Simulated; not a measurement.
Values are calculated unless marked as measured or tabulated.
Species: At II. Configuration: [Hg] 6p2 6d2 (not the ground configuration).

Code: a radial shooting solver on a logarithmic mesh with Libxc functionals. Model: Dirac Kohn-Sham, revPBE, spin-unpolarised, spherical densities, finite nucleus; open shells are shared between the two j in proportion to 2j + 1; Fermi nuclear charge, rms radius 5.5391 fm.

Energy parts (eV):
| part | energy |
|---|---|
| total | -623649.45 |
| kinetic | 735254.00 |
| electron-nucleus | -1584638.35 |
| Hartree | 237039.67 |
| exchange-correlation | -11304.77 |

Orbitals (lengths in bohr, moments of r in powers of bohr):
orbital	occ.	eigenvalue (eV)	<r^2>
1s1/2	2	-95689.15	0.0003254
2s1/2	2	-17345.17	0.004856
2p1/2	2	-16689.01	0.003395
2p3/2	4	-14089.42	0.004571
3s1/2	2	-4243.137	0.03142
3p1/2	2	-3944.010	0.02844
3p3/2	4	-3357.987	0.03470
3d3/2	4	-2868.100	0.02633
3d5/2	6	-2744.853	0.02801
4s1/2	2	-1011.066	0.1490
4p1/2	2	-879.4333	0.1503
4p3/2	4	-733.1027	0.1802
4d3/2	4	-519.0392	0.1846
4d5/2	6	-491.7444	0.1947
4f5/2	6	-212.8375	0.2044
4f7/2	8	-206.3425	0.2101
5s1/2	2	-201.0337	0.6980
5p1/2	2	-153.9798	0.7840
5p3/2	4	-124.1958	0.9518
5d3/2	4	-57.0436	1.374
5d5/2	6	-53.0920	1.465
6s1/2	2	-32.7198	3.950
6p1/2	0.666667	-21.3321	5.338
6p3/2	1.33333	-17.5006	6.685
6d3/2	0.8	-6.0313	17.40
6d5/2	1.2	-5.7924	18.53

The highest occupied level is 6d5/2 at -5.792 eV. The electron density at the nucleus is 3.506e+06 e/bohr^3. Summed over all electrons, <r^2> = 84.29 bohr^2, which gives a Langevin (diamagnetic) susceptibility term of -66.8 x 10^-6 cm^3/mol.

Timing: the run behind this took 0.26 s on one thread (processor not recorded).
